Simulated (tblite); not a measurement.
A geometry optimisation, step by step.

Compound: C4H12N2OSi.
SMILES with atom numbers: `[CH3:1]/[CH:2]=[N:3]/[Si@@H:4]([NH2:5])[O:6][CH2:7][CH3:8]` (hydrogens: H9, H10, H11 on C1; H12 on C2; H13 on Si4; H14, H15 on N5; H16, H17 on C7; H18, H19, H20 on C8)

Computed with GFN2-xTB (tblite), gas phase: L-BFGS steps from a force-field or distance-geometry start until the largest atomic force falls under 0.01 eV/Å. 9 of its 116 geometries are shown.

Step 0: E = -717.2362 eV, largest atomic force 2.744 eV/Å
```
atom  x, y, z in Å  |  force x, y, z in eV/Å
C1      3.246   -0.680   -1.567   -0.709  -0.007   0.139
C2      2.062   -0.251   -0.739    0.455   0.281  -0.497
N3      1.409    0.799   -1.035    1.120  -1.780   0.959
Si4     0.072    1.210   -0.031    0.444  -1.353   1.990
N5     -0.822    2.137   -1.088   -0.652   1.830  -1.938
O6     -0.804   -0.161    0.277    0.101   0.890   0.569
C7     -1.942   -0.064    1.116    0.121  -0.524   0.186
C8     -2.531   -1.452    1.271   -0.286  -0.667  -0.003
H9      3.055   -1.684   -1.954    0.122   0.113   0.044
H10     3.393    0.014   -2.392    0.004  -0.058   0.076
H11     4.127   -0.709   -0.936    0.136  -0.049   0.049
H12     1.833   -0.911    0.139    0.139   0.455  -0.647
H13     0.469    1.951    1.190   -0.178  -0.243  -0.330
H14    -0.155    2.810   -1.477   -0.709   0.191   0.046
H15    -1.018    1.529   -1.877   -0.517   0.195  -0.183
H16    -2.697    0.601    0.691    0.148   0.163  -0.125
H17    -1.662    0.315    2.114    0.049   0.049  -0.310
H18    -3.424   -1.442    1.908    0.286   0.095  -0.135
H19    -2.818   -1.859    0.295    0.080   0.159   0.177
H20    -1.798   -2.144    1.705   -0.154   0.260  -0.067
```

Step 14: E = -717.7805 eV, largest atomic force 0.209 eV/Å
```
atom  x, y, z in Å  |  force x, y, z in eV/Å
C1      3.311   -0.731   -1.573   -0.056   0.020   0.004
C2      2.174   -0.382   -0.682   -0.072  -0.038   0.048
N3      1.511    0.665   -0.844   -0.082   0.149  -0.050
Si4     0.085    1.243   -0.057   -0.094  -0.097   0.159
N5     -0.826    2.207   -1.168   -0.023   0.070  -0.083
O6     -0.782   -0.065    0.389    0.047  -0.121   0.054
C7     -1.957   -0.076    1.153   -0.006   0.044  -0.010
C8     -2.530   -1.480    1.269   -0.027  -0.059  -0.049
H9      3.135   -1.716   -1.994    0.064  -0.119  -0.050
H10     3.397    0.000   -2.367    0.048   0.089  -0.092
H11     4.231   -0.759   -0.999    0.128  -0.053   0.056
H12     1.952   -1.111    0.103    0.015  -0.125   0.072
H13     0.375    2.050    1.128    0.048   0.090  -0.130
H14    -0.356    3.015   -1.542    0.017   0.054   0.076
H15    -1.256    1.725   -1.945   -0.048  -0.067   0.076
H16    -2.685    0.589    0.687   -0.162   0.085  -0.059
H17    -1.754    0.310    2.157    0.126   0.071   0.053
H18    -3.417   -1.458    1.897    0.015   0.006   0.016
H19    -2.809   -1.857    0.291    0.022  -0.035  -0.094
H20    -1.803   -2.159    1.707    0.039   0.037   0.004
```

Step 29: E = -717.8086 eV, largest atomic force 0.082 eV/Å
```
atom  x, y, z in Å  |  force x, y, z in eV/Å
C1      3.324   -0.741   -1.568    0.001   0.006   0.001
C2      2.163   -0.426   -0.691   -0.027   0.031   0.005
N3      1.493    0.619   -0.847   -0.057   0.007   0.011
Si4     0.082    1.232   -0.057    0.002   0.012   0.011
N5     -0.865    2.199   -1.137    0.041  -0.009  -0.019
O6     -0.782   -0.061    0.426    0.050   0.056   0.032
C7     -1.978   -0.053    1.159    0.046  -0.005  -0.010
C8     -2.522   -1.472    1.254   -0.018   0.001  -0.003
H9      3.180   -1.720   -2.020    0.042  -0.038  -0.002
H10     3.428    0.010   -2.345    0.012   0.033  -0.014
H11     4.229   -0.772   -0.966    0.057  -0.044  -0.007
H12     1.962   -1.177    0.086   -0.059   0.015  -0.008
H13     0.447    2.134    1.038   -0.005  -0.068  -0.045
H14    -0.408    3.024   -1.491   -0.067  -0.033  -0.013
H15    -1.326    1.726   -1.901    0.023   0.029   0.055
H16    -2.701    0.613    0.675   -0.005  -0.036   0.027
H17    -1.772    0.338    2.164   -0.040   0.011   0.001
H18    -3.416   -1.492    1.870   -0.029   0.028   0.021
H19    -2.770   -1.845    0.264    0.033  -0.011  -0.017
H20    -1.774   -2.125    1.696   -0.002   0.012  -0.025
```

Step 43: E = -717.8199 eV, largest atomic force 0.071 eV/Å
```
atom  x, y, z in Å  |  force x, y, z in eV/Å
C1      3.345   -0.753   -1.556    0.004   0.030  -0.022
C2      2.142   -0.443   -0.729    0.008  -0.011  -0.017
N3      1.485    0.612   -0.884    0.043  -0.023   0.016
Si4     0.100    1.238   -0.059    0.015  -0.005  -0.036
N5     -0.907    2.181   -1.102   -0.013  -0.012   0.002
O6     -0.739   -0.030    0.515   -0.002  -0.027  -0.006
C7     -1.975   -0.035    1.177   -0.011  -0.012  -0.003
C8     -2.509   -1.460    1.240   -0.001   0.007  -0.011
H9      3.229   -1.722   -2.042   -0.008   0.024   0.054
H10     3.493    0.016   -2.308   -0.009   0.027  -0.011
H11     4.228   -0.801   -0.918   -0.063  -0.032   0.008
H12     1.885   -1.208    0.018    0.000  -0.013  -0.017
H13     0.550    2.153    0.984   -0.003   0.034   0.037
H14    -0.503    3.020   -1.484    0.012   0.002   0.005
H15    -1.399    1.696   -1.836   -0.021  -0.023  -0.006
H16    -2.682    0.614    0.647    0.019   0.012   0.023
H17    -1.836    0.366    2.189   -0.018  -0.012  -0.013
H18    -3.428   -1.501    1.819    0.018   0.055   0.017
H19    -2.714   -1.825    0.237    0.044  -0.019  -0.012
H20    -1.769   -2.109    1.703   -0.013   0.000  -0.009
```

Step 58: E = -717.8282 eV, largest atomic force 0.044 eV/Å
```
atom  x, y, z in Å  |  force x, y, z in eV/Å
C1      3.346   -0.753   -1.550   -0.002   0.001   0.002
C2      2.115   -0.449   -0.767   -0.001   0.009   0.002
N3      1.525    0.652   -0.855   -0.007   0.011  -0.001
Si4     0.123    1.255   -0.043    0.003  -0.003   0.044
N5     -0.944    2.142   -1.077    0.021  -0.015   0.015
O6     -0.675   -0.025    0.566   -0.022  -0.011  -0.020
C7     -1.937   -0.027    1.176   -0.006   0.008   0.009
C8     -2.492   -1.443    1.221    0.004   0.003   0.011
H9      3.233   -1.707   -2.062    0.011  -0.008  -0.006
H10     3.552    0.033   -2.271   -0.026   0.023   0.014
H11     4.189   -0.839   -0.866    0.003  -0.027   0.004
H12     1.777   -1.259   -0.105    0.003   0.007  -0.017
H13     0.554    2.201    0.984   -0.003  -0.005  -0.025
H14    -0.575    2.977   -1.499   -0.005   0.001  -0.023
H15    -1.463    1.622   -1.768    0.008   0.002  -0.017
H16    -2.618    0.631    0.625    0.004   0.021   0.001
H17    -1.837    0.365    2.196   -0.001   0.019   0.008
H18    -3.445   -1.445    1.745    0.009  -0.025  -0.007
H19    -2.639   -1.828    0.215    0.027   0.018   0.015
H20    -1.794   -2.092    1.745   -0.020  -0.027  -0.007
```

Step 72: E = -717.8318 eV, largest atomic force 0.043 eV/Å
```
atom  x, y, z in Å  |  force x, y, z in eV/Å
C1      3.340   -0.746   -1.547   -0.002  -0.007   0.009
C2      2.099   -0.456   -0.776   -0.028   0.012  -0.018
N3      1.540    0.663   -0.823    0.002  -0.003  -0.007
Si4     0.127    1.260   -0.032   -0.017   0.000  -0.005
N5     -0.943    2.113   -1.089   -0.005   0.016  -0.016
O6     -0.669   -0.018    0.584   -0.010   0.016   0.016
C7     -1.928   -0.016    1.200   -0.010  -0.015   0.001
C8     -2.480   -1.434    1.222   -0.018  -0.022   0.000
H9      3.221   -1.673   -2.107    0.017   0.008  -0.010
H10     3.569    0.074   -2.222    0.000  -0.012   0.020
H11     4.166   -0.881   -0.850    0.013  -0.019  -0.012
H12     1.721   -1.291   -0.169    0.020   0.011  -0.010
H13     0.550    2.223    0.978    0.001   0.024   0.010
H14    -0.586    2.945   -1.530   -0.003  -0.016  -0.008
H15    -1.457    1.573   -1.769    0.024   0.012   0.002
H16    -2.612    0.642    0.652    0.034   0.025   0.008
H17    -1.823    0.376    2.219   -0.019  -0.027  -0.003
H18    -3.458   -1.447    1.694   -0.015   0.003   0.019
H19    -2.572   -1.805    0.204    0.000  -0.017  -0.006
H20    -1.810   -2.091    1.770    0.013   0.010   0.008
```

Step 86: E = -717.8356 eV, largest atomic force 0.016 eV/Å
```
atom  x, y, z in Å  |  force x, y, z in eV/Å
C1      3.337   -0.737   -1.546    0.006  -0.004  -0.002
C2      2.079   -0.460   -0.796    0.012  -0.001   0.002
N3      1.548    0.673   -0.792   -0.011   0.009  -0.002
Si4     0.124    1.272   -0.021   -0.007   0.012   0.005
N5     -0.938    2.086   -1.119   -0.012  -0.005  -0.001
O6     -0.662    0.012    0.642    0.008  -0.012  -0.005
C7     -1.930   -0.009    1.239    0.006  -0.002  -0.003
C8     -2.474   -1.432    1.221   -0.001   0.010   0.002
H9      3.207   -1.609   -2.184   -0.002   0.002  -0.009
H10     3.622    0.123   -2.146   -0.002   0.004   0.013
H11     4.134   -0.962   -0.838   -0.001  -0.007  -0.002
H12     1.669   -1.319   -0.248   -0.002  -0.005   0.006
H13     0.539    2.274    0.954    0.008   0.009   0.007
H14    -0.576    2.904   -1.579    0.007   0.002   0.004
H15    -1.425    1.519   -1.796   -0.007  -0.007  -0.012
H16    -2.606    0.667    0.703    0.004  -0.015  -0.005
H17    -1.841    0.350    2.272   -0.004  -0.003  -0.006
H18    -3.475   -1.456    1.643    0.005   0.004   0.013
H19    -2.510   -1.802    0.199   -0.002   0.012   0.004
H20    -1.826   -2.084    1.801   -0.004  -0.002  -0.010
```

Step 101: E = -717.8372 eV, largest atomic force 0.027 eV/Å
```
atom  x, y, z in Å  |  force x, y, z in eV/Å
C1      3.337   -0.729   -1.540   -0.002   0.004  -0.003
C2      2.078   -0.461   -0.789   -0.001   0.007   0.006
N3      1.550    0.674   -0.777    0.003  -0.005   0.000
Si4     0.119    1.273   -0.021    0.014   0.007   0.004
N5     -0.944    2.064   -1.136    0.015  -0.017  -0.005
O6     -0.652    0.014    0.663   -0.018   0.012  -0.016
C7     -1.924   -0.009    1.249   -0.009   0.000   0.004
C8     -2.473   -1.428    1.225   -0.001  -0.002   0.000
H9      3.176   -1.544   -2.244    0.016  -0.012  -0.006
H10     3.652    0.163   -2.072    0.016   0.002  -0.004
H11     4.119   -1.036   -0.847   -0.016  -0.010  -0.003
H12     1.660   -1.326   -0.256    0.005   0.015  -0.001
H13     0.529    2.297    0.933   -0.005  -0.001   0.011
H14    -0.578    2.884   -1.593   -0.009   0.007   0.008
H15    -1.400    1.487   -1.827   -0.013  -0.012   0.002
H16    -2.595    0.669    0.710    0.002  -0.005  -0.007
H17    -1.843    0.349    2.284    0.006  -0.006   0.008
H18    -3.466   -1.451    1.667    0.002  -0.003   0.003
H19    -2.531   -1.786    0.200   -0.009   0.007  -0.006
H20    -1.819   -2.093    1.783    0.004   0.011   0.004
```

Step 115: E = -717.8383 eV, largest atomic force 0.007 eV/Å
```
atom  x, y, z in Å  |  force x, y, z in eV/Å
C1      3.342   -0.728   -1.538    0.000  -0.001  -0.002
C2      2.084   -0.453   -0.788   -0.004  -0.001  -0.005
N3      1.561    0.684   -0.768   -0.003  -0.001  -0.002
Si4     0.122    1.274   -0.019   -0.004  -0.005  -0.001
N5     -0.948    2.045   -1.141    0.001   0.003  -0.003
O6     -0.651    0.012    0.657   -0.001   0.004  -0.001
C7     -1.923   -0.005    1.247    0.006   0.004   0.001
C8     -2.476   -1.423    1.226    0.002   0.002   0.000
H9      3.165   -1.509   -2.276    0.002   0.002   0.006
H10     3.692    0.173   -2.034    0.000  -0.001   0.005
H11     4.105   -1.089   -0.851    0.001  -0.001   0.000
H12     1.659   -1.318   -0.261    0.003   0.000  -0.004
H13     0.517    2.301    0.938   -0.002  -0.001   0.001
H14    -0.604    2.875   -1.595   -0.001   0.000  -0.001
H15    -1.395    1.458   -1.830   -0.001   0.002   0.002
H16    -2.593    0.674    0.708    0.000  -0.003  -0.001
H17    -1.838    0.352    2.281    0.003  -0.001   0.003
H18    -3.456   -1.448    1.693   -0.003  -0.001   0.001
H19    -2.561   -1.774    0.200   -0.003   0.000  -0.003
H20    -1.807   -2.091    1.764    0.001  -0.001   0.002
```

**Question.** Summarise the path.

**Answer.** The energy falls by 13.89 kcal/mol from step 0 to step 115; nine tenths of that is first reached at step 14. It falls at every step. The largest force goes from 2.744 to 0.007 eV/Å. Among the bonds Si4–N5 changes most, from 1.666 to 1.731 Å; the atoms move by 0.323 Å rms after alignment.

**Question.** Follow the three bonds and two angles with the largest change from start to end.

**Answer.** 
```csv
step,E above end (kcal/mol),largest force (eV/Å),Si4–N5 (Å),Si4–O6 (Å),Si4–H13 (Å),C2–N3–Si4 (°),N3–Si4–N5 (°)
0,13.89,2.744,1.666,1.656,1.482,117.3,100.3
5,5.70,0.788,1.723,1.627,1.457,125.7,102.5
10,2.15,0.258,1.742,1.633,1.462,128.8,105.9
15,1.19,0.161,1.730,1.630,1.462,131.7,109.7
20,0.91,0.083,1.730,1.630,1.461,131.8,109.8
25,0.78,0.071,1.729,1.627,1.459,133.0,110.7
30,0.65,0.094,1.730,1.628,1.465,132.7,111.4
35,0.51,0.062,1.729,1.624,1.458,132.5,111.8
40,0.47,0.061,1.730,1.627,1.464,132.3,112.0
45,0.39,0.081,1.730,1.626,1.457,131.3,112.2
50,0.31,0.058,1.729,1.629,1.463,131.2,112.8
55,0.27,0.053,1.729,1.627,1.458,130.9,113.0
60,0.22,0.037,1.730,1.628,1.461,130.9,113.5
65,0.19,0.035,1.729,1.627,1.460,130.7,113.5
70,0.17,0.039,1.729,1.627,1.458,131.0,113.5
75,0.12,0.045,1.730,1.626,1.460,131.4,113.1
80,0.08,0.027,1.731,1.627,1.459,131.8,112.8
85,0.07,0.021,1.731,1.626,1.458,131.8,112.7
90,0.05,0.023,1.731,1.627,1.459,131.7,112.4
95,0.04,0.025,1.731,1.626,1.459,131.8,112.5
100,0.03,0.038,1.732,1.626,1.458,132.0,112.6
105,0.01,0.030,1.731,1.627,1.458,131.7,112.7
110,0.00,0.013,1.731,1.627,1.458,131.8,112.6
115,0.00,0.007,1.731,1.627,1.458,131.7,112.7
```

What follows is the cost of the whole relaxation. The run took 0.72 s wall on one thread, Arm Neoverse V2 (aarch64), on a shared host.
